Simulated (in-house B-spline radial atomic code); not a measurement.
Successive ionisation energies of fermium; each step leads to the configuration of the next row (after the last: [Kr] 4d10 4f5). NIST's values go from ground level to ground level; the uncertainty of those that are theory runs from under 0.1 % in few-electron ions to several per cent in heavy many-electron ones. Computed with a radial B-spline atomic code at the basis-set limit: non-relativistic Hartree-Fock, average of the configuration, point nuclei.

This level leaves out relativity, spin-orbit splitting included, which matters for heavy ions.

```
  ion       configuration  ionisation energy (eV)  tabulated value (eV)    tabulated kind  computed minus tabulated (eV)  highest orbital  largest mean radius (bohr)
Fm39+  [Kr] 4d10 4f14 5s1                  1417.5                  1600  tabulated theory                         -182.5               5s                     0.58764
Fm40+      [Kr] 4d10 4f14                  1946.4                  1770  tabulated theory                          176.4               4f                     0.32146
Fm41+      [Kr] 4d10 4f13                  2022.0                  1850  tabulated theory                          172.0               4f                     0.32015
Fm42+      [Kr] 4d10 4f12                  2098.5                  1940  tabulated theory                          158.5               4f                     0.31884
Fm43+      [Kr] 4d10 4f11                  2176.1                  2030  tabulated theory                          146.1               4f                     0.31753
Fm44+      [Kr] 4d10 4f10                  2254.7                  2120  tabulated theory                          134.7               4f                     0.31622
Fm45+       [Kr] 4d10 4f9                  2334.3                  2210  tabulated theory                          124.3               4f                     0.31491
Fm46+       [Kr] 4d10 4f8                  2414.9                  2300  tabulated theory                          114.9               4f                      0.3136
Fm47+       [Kr] 4d10 4f7                  2496.5                  2390  tabulated theory                          106.5               4f                     0.31229
Fm48+       [Kr] 4d10 4f6                  2579.2                  2490  tabulated theory                           89.2               4f                     0.31098
```

Timing: 11 timed runs behind this took 0.05 to 0.15 s of wall time each (median 0.09 s), on one thread (processor not recorded).
